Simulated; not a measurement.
`[CH3][Ga-]([CH3])([NH3+])[OH]`. Charge 0, multiplicity 1.

Z-matrix (Å, degrees):
```
C
Ga 1 1.977
H 1 1.094 2 112.1
H 1 1.093 2 110.7 3 119.8
H 1 1.093 2 110.8 3 -121.4
C 2 1.983 1 125.3 3 -52.9
N 2 2.159 1 101.7 3 64.0
O 2 1.848 1 113.1 3 156.4
H 6 1.093 2 110.8 1 -71.0
H 6 1.094 2 111.7 1 169.4
H 6 1.094 2 111.6 1 48.3
H 7 1.013 2 116.2 1 -132.4
H 7 1.017 2 96.7 1 112.6
H 7 1.013 2 115.9 1 -2.6
H 8 0.957 2 114.0 1 136.1
```

(1) List the harmonic frequencies (cm⁻¹, unscaled) at PBE0-D4/def2-TZVP. (Best estimate.)

(2) Is this a minimum?

(3) Give the ideal-gas thermochemistry at 298.15 K and 1 bar (rigid rotor, harmonic oscillator; point group C1, symmetry number 1).

(4) And at 400, 500, 600, 800 and 1000 K?

Answers

(1) The calculation gave: 92, 101, 107, 123, 131, 141, 172, 177, 238, 327, 527, 533, 584, 586, 616, 668, 690, 726, 754, 799, 1158, 1221, 1223, 1449, 1455, 1456, 1460, 1643, 1666, 3040, 3042, 3122, 3123, 3124, 3128, 3472, 3600, 3634, 3923.

(2) Yes, all 39 modes are real.

(3) Zero-point energy 323.2 kJ/mol; H(298) − E = 353.6 kJ/mol; entropy 413.9 J/(mol·K), of which translation 169.9, rotation 113.6, vibration 130.4; G(298) − E = 230.2 kJ/mol. Modes under 100 cm⁻¹ are hindered rotations or soft bends, so the harmonic entropy is rough.

(4) 
```csv
T (K),H − E (kJ/mol),S (J/mol/K),G − E (kJ/mol)
400,370.8,463.2,185.5
500,389.8,505.7,137.0
600,410.7,543.8,84.5
800,456.8,609.8,-31.1
1000,507.5,666.3,-158.8
```

Wall-clock times of runs on this molecule (15 atoms): PBE0-D4/def2-TZVP relaxation, 2.2 min; PBE0-D4/def2-TZVP vibrational analysis, 5.7 min. They ran on 4 threads of Intel Xeon Platinum 8259CL. The hosts were shared, so the times are rough. The program was a development build.
